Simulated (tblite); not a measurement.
Compound: C5H6SSi.
Atom-mapped SMILES: `[CH:1]#[C:2][C:3]#[C:4][SiH2:5][S:6][CH3:7]` (hydrogens: H8 on C1; H9, H10 on Si5; H11, H12, H13 on C7)

Structure optimised with GFN2-xTB, isolated species.

**Question.** Give the optimised bond lengths and angles.

**Answer.** 
| bond | length (bohr) | order |
| --- | --- | --- |
| C1≡C2 | 2.278 | triple |
| C2–C3 | 2.565 | single |
| C3≡C4 | 2.296 | triple |
| C4–Si5 | 3.481 | single |
| Si5–S6 | 4.073 | single |
| S6–C7 | 3.438 | single |
| C1–H8 | 1.982 | single |
| Si5–H9 | 2.744 | single |
| Si5–H10 | 2.763 | single |
| C7–H11, C7–H12, C7–H13 | 2.052 | single |

Bonds in one row agree within 0.02 bohr and their mean is given. Orders are formal, as drawn. A selection of angles:
| angle | degrees |
| --- | --- |
| C2–C1–H8 | 179.7 |
| C1–C2–C3 | 179.2 |
| C2–C3–C4 | 179.2 |
| C3–C4–Si5 | 175.5 |
| C4–Si5–S6 | 107.6 |
| C4–Si5–H9 | 112.0 |
| C4–Si5–H10 | 108.6 |
| S6–Si5–H9 | 104.3 |
| S6–Si5–H10 | 108.1 |
| H9–Si5–H10 | 115.8 |
| Si5–S6–C7 | 99.9 |
| S6–C7–H11 | 109.8 |
| S6–C7–H12 | 106.9 |
| H11–C7–H12 | 110.0 |
| H11–C7–H13 | 110.5 |

Dihedral angles: C4–Si5–S6–C7 58° (synclinal). The mirror-image conformer, all signs reversed, is as good.

Of the pairs four or more bonds apart, C4···H13 is among the closest relative to their van der Waals radii: 2.93 Å, 101 % of the sum of Bondi's values. S6 (sulfur bonded to C and Si) is bent (angle 99.9°). Si5 (SiH2 silicon) is distorted tetrahedral (angles from 104.3° to 115.8°). The C–C distances run from 1.206 Å (C1≡C2, drawn triple) to 1.357 Å (C2–C3, drawn single), a spread of 0.151 Å.

Point group: C1 (no symmetry element, even within 0.4 Å). Its GFN2-xTB frequencies are all real (lowest 36 cm⁻¹). One conformer, not necessarily the lowest. 2 starts were optimised and ended at 0.00 and 0.04 kcal/mol (GFN2-xTB); the lowest of these is shown.

Hardware: an Arm Neoverse V2 with one thread, shared host. Cost: 0.48 s wall. That covers the optimisation of the geometry.

The numbers are calculated, not measured.
